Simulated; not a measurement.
Rn3.75+, 82.25 electrons, occupied as [Hg] 6p(up 1.5, down 0.75) (fractional occupations, a model configuration). All-electron calculation, scalar-relativistic Kohn-Sham, PBE, spin-polarised, spherical densities, point nucleus. Program: a radial shooting solver on a logarithmic mesh with Libxc functionals.

X-ray form factor f0, the Fourier transform of the density (f0(0) = 82.25):

sin(theta)/lambda (1/angstrom)  f0 (electrons)
0.05                                    81.459
0.1                                     79.250
0.15                                    76.034
0.2                                     72.288
0.25                                    68.399
0.3                                     64.605
0.4                                     57.668
0.5                                     51.681
0.6                                     46.565
0.8                                     38.482
1                                       32.347
1.25                                    26.277
1.5                                     21.625
2                                       16.058

The run behind this took 0.43 s of wall time on one thread (processor not recorded).
